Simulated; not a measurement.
Someone proposes this structure and relaxes it. C3H9B2, drawn as [CH2]CBBC.

```xyz
14

B     -0.7660     0.2269     0.7201
B     -0.0213    -0.5371    -0.5546
C      1.5234    -0.9310    -0.4894
C      2.4175     0.3023    -0.4928
C     -2.3138     0.5721     0.6546
H     -0.1384     0.5139     1.6791
H     -0.6659    -0.8582    -1.4914
H      1.7723    -1.5573    -1.3713
H      1.7146    -1.5247     0.4289
H      2.2447     0.9269     0.4097
H      2.2640     0.9050    -1.4138
H     -2.6219     1.0768     1.5934
H     -2.8996    -0.3623     0.5321
H     -2.5095     1.2465    -0.2046
```
Charge 0, spin multiplicity 2.

Calculation: PBE-D3(BJ)/def2-TZVP, unrestricted as run.

After 25 energy evaluations the energy has fallen by 40.9 kcal/mol and it rearranges. Against the intended bonding: Newly counted as bonds: B1–C4 (3.41 → 1.77 Å), B2–C4 (2.58 → 1.68 Å). The end point (C1): minimum.

Final geometry:
```xyz
14

B     -0.5270    -0.0375     0.6515
B      0.1811    -1.1160    -0.5265
C      1.7071    -0.9951    -0.4862
C      0.9638     0.3453    -0.2316
C     -1.8008     0.8562     0.4424
H     -0.2435    -0.4972     1.7399
H     -0.5631    -1.3022    -1.4517
H      2.2870    -1.0726    -1.4078
H      2.2619    -1.3255     0.3969
H      1.2836     0.8269     0.7013
H      0.8627     1.0490    -1.0613
H     -1.7251     1.8033     1.0051
H     -2.6966     0.3512     0.8382
H     -1.9909     1.1142    -0.6103
```

Another start of this set ends 6.49 kcal/mol lower at this level (bonds 1 B–B, 4 B–C, 4 B–H, 1 C–C, 6 C–H; C1). At the end point <S²> = 0.75. Bonds are judged by distance (1.2 times the sum of covalent radii, 1.32 for bridging hydrogen, 1.5 where pieces are held stiffly; atoms across a flat four-ring of two O, N, S or halogen bridges, and doubly bridged s-block atoms, are not joined).
